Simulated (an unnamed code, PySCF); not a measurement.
System: BeCl, charge 0, multiplicity 2. SMILES: [Be][Cl]
Structure (B3LYP-D3(BJ)/def2-TZVP (unnamed code) minimum search):
```xyz
2

Be     0.0000     0.0000    -1.4703
Cl     0.0000     0.0000     0.3460
```
Charge 0, spin multiplicity 2.

Wanted: atomisation energy, in kcal/mol. Set-up: non-relativistic; spin-orbit terms left out; atomisation electronic, to ground-state atoms; open shells spin-unrestricted. Ab initio and DFT rows: single points at B3LYP-D3(BJ) geometries (unnamed code). The spin state of an ion or metal species was assumed, not searched.

```csv
species,coefficient,"E at BP86/def2-SVP (PySCF), Eh","E at B3LYP/def2-TZVPD (unnamed code), Eh"
[Be][Cl],-1,-474.82552,-474.98884
Be atom,+1,-14.64148,-14.67202
Cl atom,+1,-460.03080,-460.16775
```

 1 Eh = 627.5095 kcal/mol.

Problem. Work the quantity out at each level.

Solution. 
- BP86/def2-SVP: the sum of coefficient times E is 0.15324 Eh, or 96.16 kcal/mol. Result: 96.2 kcal/mol.
- B3LYP/def2-TZVPD: the sum of coefficient times E is 0.14907 Eh, or 93.54 kcal/mol. Result: 93.5 kcal/mol.
